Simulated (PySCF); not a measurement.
PySCF input:

```python
from pyscf import gto, scf, dft

mol = gto.M(
    atom='''
    Cl   -0.00000000   -0.00000000   -1.35530721
    Cl    0.00000000    0.00000000    1.35530721
    ''',
    basis='def2-tzvpd',
    charge=-1,
    spin=1,
    symmetry='D2h',
    verbose=4,
)

mf = dft.UKS(mol, xc='tpss').density_fit(auxbasis='def2-universal-jkfit')
mf.grids.level = 3
mf.conv_tol = 1e-9
mf.max_cycle = 100
mf.max_memory = 1500
mf.kernel()
if not mf.converged:
    mf = mf.newton()
    mf.kernel(mf.make_rdm1())
mf.analyze()
```

Q: What final total energy does it print?

A: -920.53378 Eh (TPSS/def2-TZVPD).
